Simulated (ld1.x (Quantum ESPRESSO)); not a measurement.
PBE PAW dataset for titanium (Ti), fully relativistic all-electron reference.

| Quantity | Value |
| --- | --- |
| Element | titanium (Ti) |
| Generator | ld1.x (Quantum ESPRESSO) 7.5 |
| Type | PAW |
| Functional | PBE |
| Relativity | fully relativistic |
| Frozen core | [Ne] |
| Valence charge | 12 |
| Reference configuration | 3s2 3p6 3d2 4s2 4p0 |
| Partial waves | 3s (bound): rcut 1.80, rcutus 2.00 bohr; 4s (bound): rcut 1.80, rcutus 2.00 bohr; 3p (bound): rcut 1.50, rcutus 1.82 bohr; 4p (bound, empty): rcut 1.50, rcutus 1.82 bohr; 3d (bound): rcut 1.30, rcutus 1.75 bohr; 3d channel at 1.9 Ry: rcut 1.30, rcutus 1.75 bohr |
| Local potential | all-electron potential smoothed inside 1.95 bohr (lloc = -2) |
| Core correction | Bessel-smoothed model core inside 0.95 bohr |
| Augmentation charge | BESSEL, radius 1.20 bohr |

Open shells are filled in proportion to 2j + 1 (rel_dist='average').

All-electron outer shells of the reference configuration (PBE, scalar-relativistic, ld1.x):

```
shell  level (eV)  outermost node (bohr)  outermost maximum (bohr)
   2s     -536.94                   0.09                      0.27
   2p     -444.26                      –                      0.22
   3s      -62.63                   0.40                      0.87
   3p      -38.86                   0.37                      0.90
   4s       -4.47                   1.24                      2.92
   3d       -4.26                      –                      0.98
   4p       -1.47                   1.39                      3.80
```

Calculated quality:

| Item | Value |
| --- | --- |
| Configuration tests | test run stopped at test 5 of 7 (negative rho), 1 before it not solved; not counted: 3s2 3p6 3d1 4s0 4p0 (solver errors, printed error -890 eV) |

The ghost test of this file was not conclusive.

Generation and tests took about 2.2 s on one core of a shared server CPU.
